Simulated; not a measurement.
A short molecular-dynamics run on `Cc1cc(-c2sc(-c3sc(N(C)C)cc3C)cc2C)sc1C#N`.

```yaml
crystal:
  periodic: [false, false, false]
  atoms:
    - {symbol: C, position_ang: [6.396592, -2.045545, 0.001186]}
    - {symbol: C, position_ang: [5.512507, -0.862552, 0.241493]}
    - {symbol: C, position_ang: [4.109212, -0.862118, 0.084053]}
    - {symbol: C, position_ang: [3.490332, 0.356884, 0.366566]}
    - {symbol: C, position_ang: [2.087559, 0.657411, 0.305157]}
    - {symbol: S, position_ang: [0.979740, -0.626254, -0.138548]}
    - {symbol: C, position_ang: [-0.413902, 0.418932, -0.006187]}
    - {symbol: C, position_ang: [-1.751814, -0.034948, -0.245555]}
    - {symbol: S, position_ang: [-3.070847, 1.102425, 0.025349]}
    - {symbol: C, position_ang: [-4.268506, -0.079734, -0.441336]}
    - {symbol: N, position_ang: [-5.595932, 0.247664, -0.468596]}
    - {symbol: C, position_ang: [-6.544956, -0.823436, -0.688422]}
    - {symbol: C, position_ang: [-6.043959, 1.461875, 0.177821]}
    - {symbol: C, position_ang: [-3.666240, -1.291656, -0.763742]}
    - {symbol: C, position_ang: [-2.250881, -1.270004, -0.664057]}
    - {symbol: C, position_ang: [-1.404433, -2.467475, -0.973238]}
    - {symbol: C, position_ang: [-0.002078, 1.697041, 0.369492]}
    - {symbol: C, position_ang: [1.390686, 1.847209, 0.549659]}
    - {symbol: C, position_ang: [2.023289, 3.144547, 0.951180]}
    - {symbol: S, position_ang: [4.685207, 1.538503, 0.846890]}
    - {symbol: C, position_ang: [5.981233, 0.385184, 0.656337]}
    - {symbol: C, position_ang: [7.314896, 0.755471, 0.913745]}
    - {symbol: N, position_ang: [8.425510, 1.055331, 1.126773]}
    - {symbol: H, position_ang: [6.134617, -2.873798, 0.679551]}
    - {symbol: H, position_ang: [6.280200, -2.419087, -1.028865]}
    - {symbol: H, position_ang: [7.454652, -1.794587, 0.159532]}
    - {symbol: H, position_ang: [3.545568, -1.742123, -0.235449]}
    - {symbol: H, position_ang: [-6.568413, -1.550864, 0.147755]}
    - {symbol: H, position_ang: [-6.294361, -1.370954, -1.611248]}
    - {symbol: H, position_ang: [-7.548506, -0.395092, -0.811700]}
    - {symbol: H, position_ang: [-7.087588, 1.658451, -0.101978]}
    - {symbol: H, position_ang: [-5.975058, 1.412222, 1.283018]}
    - {symbol: H, position_ang: [-5.438539, 2.317620, -0.163680]}
    - {symbol: H, position_ang: [-4.222467, -2.180405, -1.062966]}
    - {symbol: H, position_ang: [-0.841798, -2.809101, -0.087840]}
    - {symbol: H, position_ang: [-2.029503, -3.302885, -1.319457]}
    - {symbol: H, position_ang: [-0.661601, -2.250663, -1.759087]}
    - {symbol: H, position_ang: [-0.706559, 2.520610, 0.509339]}
    - {symbol: H, position_ang: [2.553701, 3.059706, 1.914616]}
    - {symbol: H, position_ang: [1.260430, 3.928988, 1.055062]}
    - {symbol: H, position_ang: [2.762011, 3.487228, 0.207388]}
basis:
  gaussian: {orbitals: def2-SVP, fitting: {mean_field: def2-universal-jkfit}}
hamiltonian: {xc: {name: BLYP}, dispersion: d3bjatm}
md: {timestep: 1 fs, n_steps: 15, ensemble: nvt_langevin, temperature: 300, initial_velocities: maxwell_boltzmann, friction: 0.01, seed: 525}
scf: {omitted_lower_state_checks: [starts]}
```

```sh
$ dft run in.yaml --threads 2 --pin off --events-out ev --progress --plain --max-ram 32768MiB --backend cuda --devices 0, --max-vram 18GiB
```

```json
{"step": "0", "time (fs)": "0.0", "potential energy (eV)": "-54411.9007", "kinetic (eV)": "1.5511", "T (K)": "293"}
{"step": "1", "time (fs)": "1.0", "potential energy (eV)": "-54411.8020", "kinetic (eV)": "1.4889", "T (K)": "281"}
{"step": "2", "time (fs)": "2.0", "potential energy (eV)": "-54411.5432", "kinetic (eV)": "1.2486", "T (K)": "236"}
{"step": "3", "time (fs)": "3.0", "potential energy (eV)": "-54411.3169", "kinetic (eV)": "1.0472", "T (K)": "198"}
{"step": "4", "time (fs)": "4.0", "potential energy (eV)": "-54411.2059", "kinetic (eV)": "0.9425", "T (K)": "178"}
{"step": "5", "time (fs)": "5.0", "potential energy (eV)": "-54411.1822", "kinetic (eV)": "0.9366", "T (K)": "177"}
{"step": "6", "time (fs)": "6.0", "potential energy (eV)": "-54411.1728", "kinetic (eV)": "0.9803", "T (K)": "185"}
{"step": "7", "time (fs)": "7.0", "potential energy (eV)": "-54411.1057", "kinetic (eV)": "0.8976", "T (K)": "169"}
{"step": "8", "time (fs)": "8.0", "potential energy (eV)": "-54411.0401", "kinetic (eV)": "0.8234", "T (K)": "155"}
{"step": "9", "time (fs)": "9.0", "potential energy (eV)": "-54411.1140", "kinetic (eV)": "0.9233", "T (K)": "174"}
{"step": "10", "time (fs)": "10.0", "potential energy (eV)": "-54411.3231", "kinetic (eV)": "1.1040", "T (K)": "208"}
{"step": "11", "time (fs)": "11.0", "potential energy (eV)": "-54411.4819", "kinetic (eV)": "1.2326", "T (K)": "233"}
{"step": "12", "time (fs)": "12.0", "potential energy (eV)": "-54411.4763", "kinetic (eV)": "1.2817", "T (K)": "242"}
{"step": "13", "time (fs)": "13.0", "potential energy (eV)": "-54411.3665", "kinetic (eV)": "1.1984", "T (K)": "226"}
{"step": "14", "time (fs)": "14.0", "potential energy (eV)": "-54411.2805", "kinetic (eV)": "1.0470", "T (K)": "198"}
{"step": "15", "time (fs)": "15.0", "potential energy (eV)": "-54411.2820", "kinetic (eV)": "1.0625", "T (K)": "200"}
```

Velocities are drawn at the set temperature; a run this short doesn't reach equilibrium. Under Langevin dynamics the printed temperature counts 3N degrees of freedom, so it starts below the set value.

Frames (Å, forces in eV/Å):

```xyz
41
time=0.0 fs
C     6.397   -2.046    0.001    0.067   -0.043   -0.008
C     5.513   -0.863    0.241    0.046   -0.153   -0.035
C     4.109   -0.862    0.084   -0.130   -0.282   -0.108
C     3.490    0.357    0.367   -0.253    0.004   -0.011
C     2.088    0.657    0.305    0.225   -0.006    0.035
S     0.980   -0.626   -0.139    0.103   -0.699   -0.183
C    -0.414    0.419   -0.006   -0.233   -0.035   -0.029
C    -1.752   -0.035   -0.246    0.197    0.022    0.008
S    -3.071    1.102    0.025   -0.005    0.680    0.235
C    -4.269   -0.080   -0.441    0.001   -0.046   -0.047
N    -5.596    0.248   -0.469   -0.167    0.025   -0.119
C    -6.545   -0.823   -0.688   -0.108   -0.040   -0.047
C    -6.044    1.462    0.178   -0.072    0.111    0.022
C    -3.666   -1.292   -0.764   -0.156   -0.275   -0.077
C    -2.251   -1.270   -0.664    0.086   -0.159   -0.051
C    -1.404   -2.467   -0.973    0.029   -0.069   -0.021
C    -0.002    1.697    0.369   -0.192    0.270    0.051
C     1.391    1.847    0.550    0.046    0.165    0.036
C     2.023    3.145    0.951    0.014    0.075    0.020
S     4.685    1.539    0.847   -0.007    0.719    0.196
C     5.981    0.385    0.656    0.254    0.017    0.037
C     7.315    0.755    0.914   -0.519   -0.130   -0.097
N     8.426    1.055    1.127    0.876    0.234    0.165
H     6.135   -2.874    0.680   -0.045   -0.205    0.139
H     6.280   -2.419   -1.029   -0.014   -0.107   -0.228
H     7.455   -1.795    0.160    0.223    0.023    0.026
H     3.546   -1.742   -0.235   -0.077   -0.141   -0.051
H    -6.568   -1.551    0.148   -0.013   -0.174    0.162
H    -6.294   -1.371   -1.611    0.035   -0.138   -0.173
H    -7.549   -0.395   -0.812   -0.240    0.061   -0.021
H    -7.088    1.658   -0.102   -0.240    0.071   -0.040
H    -5.975    1.412    1.283    0.009    0.018    0.251
H    -5.439    2.318   -0.164    0.119    0.194   -0.045
H    -4.222   -2.180   -1.063   -0.075   -0.138   -0.045
H    -0.842   -2.809   -0.088    0.129   -0.082    0.163
H    -2.030   -3.303   -1.319   -0.109   -0.200   -0.076
H    -0.662   -2.251   -1.759    0.162    0.027   -0.148
H    -0.707    2.521    0.509   -0.105    0.137    0.024
H     2.554    3.060    1.915    0.123    0.001    0.189
H     1.260    3.929    1.055   -0.147    0.190    0.031
H     2.762    3.487    0.207    0.161    0.081   -0.133
41
time=3.0 fs
C     6.413   -2.044   -0.008    0.576   -0.424   -0.086
C     5.504   -0.848    0.243    0.976   -1.224    0.091
C     4.113   -0.860    0.103   -0.989   -1.560   -0.501
C     3.484    0.343    0.390   -0.267    0.656   -0.013
C     2.084    0.668    0.317    0.712   -1.276   -0.197
S     0.978   -0.625   -0.128   -0.058   -0.629   -0.158
C    -0.416    0.448    0.010   -0.100   -1.645   -0.441
C    -1.730   -0.030   -0.249   -1.174   -0.365   -0.179
S    -3.078    1.111    0.015    0.146    0.348    0.190
C    -4.273   -0.086   -0.450    0.010    0.311    0.003
N    -5.601    0.226   -0.467   -0.020    1.284    0.076
C    -6.528   -0.832   -0.711   -0.451   -0.948    1.526
C    -6.048    1.471    0.167   -0.607   -0.782    1.328
C    -3.678   -1.288   -0.786    0.328   -1.007   -0.219
C    -2.257   -1.275   -0.671    0.608    0.415    0.083
C    -1.399   -2.480   -0.972   -2.123   -1.166   -0.621
C     0.003    1.694    0.381   -0.653    1.390    0.110
C     1.387    1.825    0.545    0.707    2.383    0.869
C     2.037    3.168    0.963   -1.275   -1.322    1.541
S     4.694    1.541    0.838   -0.578    0.932    0.294
C     5.963    0.390    0.664    0.904    0.005   -0.058
C     7.301    0.737    0.905    2.832    0.931    0.671
N     8.441    1.046    1.133   -2.334   -0.672   -0.508
H     6.163   -2.947    0.630   -0.011    0.677   -0.256
H     6.275   -2.389   -1.071    0.205    0.139    0.408
H     7.525   -1.826    0.164   -1.178   -0.033   -0.218
H     3.565   -1.790   -0.208    0.253    0.721    0.200
H    -6.483   -1.531    0.220   -0.446    0.286   -1.235
H    -6.272   -1.400   -1.625   -0.051   -0.051    0.007
H    -7.540   -0.392   -0.802   -0.008   -0.257   -0.045
H    -7.119    1.657   -0.052    0.125   -0.025   -0.271
H    -5.993    1.487    1.334    0.253   -0.183   -1.277
H    -5.445    2.275   -0.231    0.362    0.856   -0.138
H    -4.216   -2.200   -1.116    0.130    0.414    0.187
H    -0.905   -2.857   -0.063    0.257   -0.173    0.017
H    -2.107   -3.307   -1.410    1.140    0.969    0.794
H    -0.686   -2.271   -1.766    0.704    0.125   -0.278
H    -0.709    2.527    0.471    0.119    0.046    0.124
H     2.538    3.055    2.005   -0.571    0.370   -1.319
H     1.221    3.931    0.984    0.482   -0.072    0.209
H     2.759    3.439    0.223    1.069    0.556   -0.711
41
time=7.0 fs
C     6.438   -2.051   -0.023   -1.435    0.412   -0.580
C     5.499   -0.840    0.249    1.243   -1.828    0.127
C     4.105   -0.865    0.122   -0.161   -0.390   -0.035
C     3.470    0.335    0.424    0.354    0.605   -0.242
C     2.086    0.662    0.327    0.161   -0.970   -0.058
S     0.970   -0.624   -0.117   -0.152   -0.435   -0.094
C    -0.422    0.474    0.030    0.131   -2.387   -0.714
C    -1.711   -0.023   -0.259   -2.206   -0.656   -0.226
S    -3.088    1.126    0.002    0.306   -0.068    0.096
C    -4.279   -0.086   -0.465    0.013    0.548    0.056
N    -5.607    0.213   -0.455    0.357    1.777   -0.020
C    -6.511   -0.851   -0.732   -0.185   -0.468    0.588
C    -6.060    1.474    0.162   -0.041    0.681   -1.137
C    -3.689   -1.283   -0.825    1.384   -0.463    0.173
C    -2.258   -1.280   -0.681    0.797    0.823    0.038
C    -1.409   -2.507   -0.983    0.174    0.971   -0.091
C    -0.001    1.711    0.392   -0.305    1.692    0.158
C     1.390    1.825    0.552    0.888    2.544    1.100
C     2.045    3.180    0.989   -0.315   -0.964   -2.374
S     4.703    1.549    0.829   -1.174    1.072    0.431
C     5.941    0.397    0.679    2.349   -0.188   -0.133
C     7.314    0.720    0.902    0.912    0.649    0.437
N     8.441    1.028    1.130   -1.222   -0.428   -0.329
H     6.205   -2.955    0.561   -0.446   -0.051    0.278
H     6.297   -2.341   -1.090    0.173   -0.007    0.117
H     7.491   -1.881    0.151    0.758    0.609    0.074
H     3.606   -1.774   -0.176   -0.567   -0.423   -0.186
H    -6.432   -1.468    0.183   -0.585   -1.014   -0.191
H    -6.243   -1.434   -1.652   -0.187    0.296    0.373
H    -7.511   -0.416   -0.791   -0.521   -0.167   -0.241
H    -7.156    1.651   -0.029    0.638   -0.133   -0.338
H    -5.986    1.554    1.266    0.487   -0.306    0.170
H    -5.430    2.308   -0.324   -0.856   -0.561    0.683
H    -4.189   -2.185   -1.163   -0.341   -0.146   -0.009
H    -0.959   -2.921   -0.045    0.154    0.090   -0.490
H    -2.063   -3.238   -1.430   -0.521   -0.928   -0.200
H    -0.650   -2.283   -1.788   -0.041   -0.105    0.757
H    -0.709    2.550    0.460    0.171    0.040    0.163
H     2.471    3.130    1.986    0.391    0.028    0.579
H     1.226    3.918    0.943    0.227    0.326    0.160
H     2.846    3.451    0.199   -0.810   -0.075    1.128
41
time=11.0 fs
C     6.443   -2.052   -0.044   -0.291    0.659   -0.083
C     5.508   -0.856    0.253    0.769   -0.515    0.373
C     4.099   -0.870    0.136    0.102   -0.645   -0.096
C     3.460    0.332    0.450    1.201    0.217   -0.438
C     2.092    0.644    0.332   -1.094    0.843    0.337
S     0.960   -0.627   -0.105   -0.148   -0.151   -0.010
C    -0.430    0.473    0.045    0.305   -1.140   -0.512
C    -1.722   -0.026   -0.268   -1.486   -0.098    0.076
S    -3.095    1.139   -0.008    0.342   -0.375   -0.010
C    -4.283   -0.078   -0.483    0.435    0.079   -0.050
N    -5.610    0.219   -0.443    0.176    0.787   -0.335
C    -6.498   -0.869   -0.743   -1.275    0.652    1.017
C    -6.077    1.482    0.142    0.546   -0.093   -0.934
C    -3.680   -1.285   -0.864    0.838    0.017    0.384
C    -2.245   -1.276   -0.691    0.095    0.099   -0.302
C    -1.420   -2.527   -0.995   -0.373    0.787   -0.369
C    -0.007    1.742    0.403    0.474    0.187    0.052
C     1.402    1.859    0.572    0.472    0.167    0.453
C     2.050    3.177    0.985   -0.547   -0.327   -0.031
S     4.705    1.558    0.822   -1.093    0.832    0.514
C     5.952    0.407    0.695    2.134   -1.211   -0.532
C     7.342    0.714    0.911   -3.225   -0.292   -0.328
N     8.438    1.008    1.128    2.481    0.534    0.395
H     6.182   -2.964    0.516   -0.305   -0.097    0.180
H     6.350   -2.299   -1.119    0.034   -0.103   -0.121
H     7.522   -1.872    0.158   -0.282    0.336    0.014
H     3.570   -1.771   -0.195   -0.203    0.002    0.028
H    -6.464   -1.544    0.112   -0.260   -0.875    0.412
H    -6.233   -1.435   -1.628    0.208   -0.129   -0.797
H    -7.533   -0.465   -0.815    0.170   -0.251   -0.197
H    -7.137    1.613   -0.068   -0.557    0.014   -0.125
H    -5.919    1.567    1.222    0.155   -0.147    0.631
H    -5.529    2.324   -0.342   -0.107   -0.030    0.102
H    -4.205   -2.184   -1.216   -0.001    0.192    0.138
H    -0.978   -2.964   -0.099    0.335   -0.152    0.525
H    -2.055   -3.292   -1.456   -0.285   -0.260   -0.096
H    -0.609   -2.322   -1.718    0.177    0.091    0.033
H    -0.695    2.581    0.504   -0.134    0.223    0.089
H     2.477    3.241    2.012   -0.024   -0.412   -0.092
H     1.261    3.934    0.935   -0.150    0.448    0.004
H     2.836    3.473    0.286    0.391    0.138   -0.299
41
time=15.0 fs
C     6.442   -2.039   -0.063    0.483   -0.505    0.054
C     5.526   -0.878    0.256   -0.365    0.650    0.417
C     4.096   -0.883    0.142    0.454   -0.695   -0.158
C     3.467    0.333    0.467    0.954   -0.197   -0.698
C     2.089    0.630    0.337   -0.836    1.917    0.690
S     0.949   -0.630   -0.094   -0.016    0.057    0.080
C    -0.429    0.460    0.055   -0.328    0.355   -0.311
C    -1.752   -0.038   -0.274    0.388    1.186    0.667
S    -3.101    1.151   -0.019    0.332   -0.671   -0.099
C    -4.285   -0.071   -0.505    0.974   -0.281   -0.120
N    -5.610    0.230   -0.438   -0.350   -0.520   -0.729
C    -6.493   -0.879   -0.747   -1.094   -1.317    0.986
C    -6.090    1.485    0.112   -0.394   -0.558    1.286
C    -3.660   -1.285   -0.896   -0.109    0.906    0.624
C    -2.235   -1.271   -0.701   -0.368   -1.052   -0.633
C    -1.429   -2.543   -1.006   -0.733   -0.783    0.139
C    -0.004    1.775    0.413    0.455   -0.708   -0.029
C     1.421    1.893    0.593   -0.652   -1.871   -0.336
C     2.048    3.180    0.975    0.007    1.387    1.401
S     4.704    1.575    0.817   -0.417    0.003    0.478
C     5.988    0.400    0.702   -0.144   -1.426   -0.804
C     7.338    0.701    0.925    0.244    0.547    0.201
N     8.460    0.991    1.133    0.228   -0.052   -0.002
H     6.122   -2.992    0.477    0.313    0.797   -0.353
H     6.386   -2.273   -1.165    0.071    0.099    0.496
H     7.537   -1.809    0.184   -1.128   -0.242   -0.173
H     3.538   -1.783   -0.228    0.262    0.594    0.345
H    -6.519   -1.722    0.081    0.218    1.216   -0.953
H    -6.215   -1.412   -1.683    0.117    0.288    0.036
H    -7.552   -0.554   -0.870    0.325    0.167    0.067
H    -7.180    1.552   -0.100    0.160   -0.016    0.455
H    -5.831    1.550    1.237   -0.593    0.030   -0.964
H    -5.651    2.366   -0.348    0.581    0.446   -0.521
H    -4.212   -2.150   -1.267    0.038   -0.113    0.070
H    -0.944   -3.013   -0.115   -0.390    0.234    0.152
H    -2.088   -3.376   -1.482    0.833    1.250    0.513
H    -0.556   -2.352   -1.636    0.172    0.182   -0.659
H    -0.676    2.648    0.549    0.110   -0.453   -0.094
H     2.513    3.287    2.028   -0.608   -0.604   -0.925
H     1.275    3.995    0.921    0.353   -0.319    0.018
H     2.865    3.488    0.326    0.453    0.073   -0.614
```

It took 67 s on 2 threads of AMD EPYC 7R13 on a shared host and a share (18 GiB) of an NVIDIA H100 80GB HBM3.
